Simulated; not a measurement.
Consider the formal exchange of groups at the Al–C bond: `[NH2][AlH][CH]1CC1` + `CC(C)N` → `C[CH](C)[AlH][NH2]` + `NC1CC1`.

Computed with an electronic-structure code on PBE0-D4/def2-TZVP structures; ΔE is electronic, products minus reactants. CBS: MP2 limit from def2 TZ/QZ plus the TZ coupled-cluster correction, frozen cores. Each species was taken in one conformer, which may not be the lowest.

```tsv
species	CCSD(T)/CBS(def2) energy (Eh)
`[NH2][AlH][CH]1CC1`	-415.69758
`CC(C)N`	-174.28253
`C[CH](C)[AlH][NH2]`	-416.93450
`NC1CC1`	-173.03488
```

Task: Work out ΔE.

Result: ΔE = (-416.93450) + (-173.03488) − (-415.69758) − (-174.28253) = 0.01073 Eh = +0.29 eV.

Largest T1 diagnostic among the species: 0.010.

Wall-clock times of runs on species here: PBE0-D4/def2-TZVP vibrational analysis (3 runs), 63 s to 3.3 min each. They ran on 2 to 4 threads of AMD EPYC 7R13 or Arm Neoverse V2, plus one NVIDIA H100 GPU for one of the runs. Shared hosts and GPUs; development build.
